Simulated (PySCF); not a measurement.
Donors bound to In(H)3. Gas-phase values, no solvent. One relaxed conformer stands for each flexible species; it need not be the lowest. Strings in code marks are SMILES.

These are PBE0-D4/def2-TZVP // PBE0-D4/def2-SVP (PySCF) values and carry that method's errors. All candidates: neutral, multiplicity 1. 

The LUMO comes out as -1.90 eV. The HOMO–LUMO gap is 6.26 eV and the HOMO comes out as -8.16 eV.

### Question
Say which member has these values.
A) [In(H)3(NH3)]
B) [In(H)3(pyridine)]
C) `[InH3]`
D) [In(H)3(CH3CN)]

### Answer
C, `[InH3]`. The others give [In(H)3(pyridine)]: -1.84 eV, 5.24 eV, -7.08 eV; [In(H)3(CH3CN)]: -0.35 eV, 6.77 eV, -7.12 eV; [In(H)3(NH3)]: -0.56 eV, 6.72 eV, -7.28 eV
